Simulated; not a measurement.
Results of a calculation; reference values are marked as such.
Species: neutral moscovium. Configuration: [Rn] 5f14 6d8 7s2 7p3 7d2 (a chosen configuration; the ground configuration is not known).

Code: a radial shooting solver on a logarithmic mesh with Libxc functionals. Model: Dirac Kohn-Sham, PBE, spin-unpolarised, spherical densities, point nucleus; open shells fill j = l - 1/2 first.

Energy parts (hartree):
part                        energy
total                  -51221.5256
kinetic                 78337.8062
electron-nucleus      -146751.8196
Hartree                 17939.9008
exchange-correlation     -747.4130

Orbitals (lengths in bohr, moments of r in powers of bohr; r(90%) holds 90 % of the orbital's charge):
orbital  occ.  eigenvalue (hartree)      <r^2>       <r>  r(90%)  small-component weight
1s1/2       2             -7651.769  0.0001248  0.009182  0.0177                2.25e-01
2s1/2       2             -1577.704   0.001769   0.03775  0.0615                5.60e-02
2p1/2       2             -1527.583   0.001134   0.02917  0.0517                5.61e-02
2p3/2       4             -1058.675   0.002289   0.04326  0.0706                4.11e-02
3s1/2       2             -425.4498    0.01185    0.1009   0.151                1.96e-02
3p1/2       2             -403.6982    0.01037   0.09337   0.144                1.96e-02
3p3/2       4             -289.6255    0.01639    0.1185   0.178                1.51e-02
3d3/2       4             -260.3139    0.01195    0.1008   0.157                1.50e-02
3d5/2       6             -241.7428    0.01345    0.1075   0.166                1.41e-02
4s1/2       2             -123.6590    0.05339    0.2169   0.312                7.69e-03
4p1/2       2             -113.4774    0.05193    0.2129   0.310                7.56e-03
4p3/2       4             -80.67825    0.07596    0.2584   0.373                5.85e-03
4d3/2       4             -66.33209    0.07173    0.2495   0.368                5.61e-03
4d5/2       6             -61.26021    0.07838    0.2612   0.384                5.28e-03
4f5/2       6             -42.47351    0.06647    0.2401   0.365                4.92e-03
4f7/2       8             -40.96821    0.06936    0.2456   0.372                4.78e-03
5s1/2       2             -33.46744     0.2048    0.4275   0.602                2.96e-03
5p1/2       2             -28.97119     0.2126    0.4347   0.616                2.83e-03
5p3/2       4             -19.39974     0.3064    0.5225   0.739                2.13e-03
5d3/2       4             -13.28683     0.3414    0.5490   0.790                1.88e-03
5d5/2       6             -11.97442     0.3731    0.5741   0.825                1.75e-03
5f5/2       6              -4.69836     0.4882    0.6497   0.971                1.32e-03
5f7/2       8              -4.40672     0.5112    0.6648   0.994                1.27e-03
6s1/2       2              -7.00416     0.8189    0.8577    1.20                9.28e-04
6p1/2       2              -5.34471     0.9261    0.9106    1.29                8.24e-04
6p3/2       4              -3.18571      1.419     1.127    1.60                5.51e-04
6d3/2       4              -1.31443      2.145     1.376    2.01                3.66e-04
6d5/2       4              -1.11897      2.423     1.462    2.14                3.25e-04
7s1/2       2              -1.01115      4.192     1.938    2.76                1.93e-04
7p1/2       2              -0.59623      5.684     2.248    3.25                1.41e-04
7p3/2       1              -0.31316      10.07     2.982    4.37                7.82e-05
7d3/2       2              -0.04299      41.76     5.954    9.28                1.66e-05
7d5/2       0              -0.03689      48.41     6.421    9.96                1.38e-05

The highest occupied level is 7d3/2 at -1.170 eV. The density falls to 0.001 e/bohr^3 at r = 5.50 bohr.

Run time: the run behind this took 0.26 s on one thread (processor not recorded).
